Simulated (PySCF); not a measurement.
**MAl cations for M along the halogens**

PBE0 with double-zeta basis sets in PySCF, for the lowest determinant that a PBE0 search found; no spin–orbit coupling. De refers to high-spin ground-configuration atoms (the charge goes to the atom of lower measured ionisation energy or higher electron affinity, which is not always the lowest computed limit). A positive dipole points towards Al; it is taken about the centre of mass and depends on that origin.

```tsv
M	basis	charged atom	state (unpaired electrons)	Re (Å)	ωe (cm⁻¹)	De (eV)	μ (D)
F	pcseg-1	Al+	doublet (σ ↑)	1.632	904	3.02	5.59
Cl	def2-SVP	Al+	doublet (σ ↑)	2.038	598	2.09	5.87
Br	pcseg-1	Al+	doublet (σ ↑)	2.196	456	1.62	7.21
I	def2-SVP	Al+	doublet (σ ↑)	2.403	380	1.29	7.39
At	cc-pV(D+d)Z/cc-pVDZ-PP	Al+	doublet (σ ↑)	2.509	336	n/a	7.56
```

The shortest bond is that of AlF⁺ (1.632 Å), the longest that of AlAt⁺ (2.509 Å).

The rows differ in basis set, which adds steps of its own.

Down a group the atoms grow and get heavier, so bonds lengthen and wavenumbers fall; this series shows no clear exception.

These are scalar-relativistic numbers at best; spin–orbit coupling would shift them, the dissociation energy most. For an ion De counts to the pair picked by the measured ionisation energies or electron affinities, which need not be the lowest pair at this level. States were picked by a PBE0 search and need not be the measured ground states.
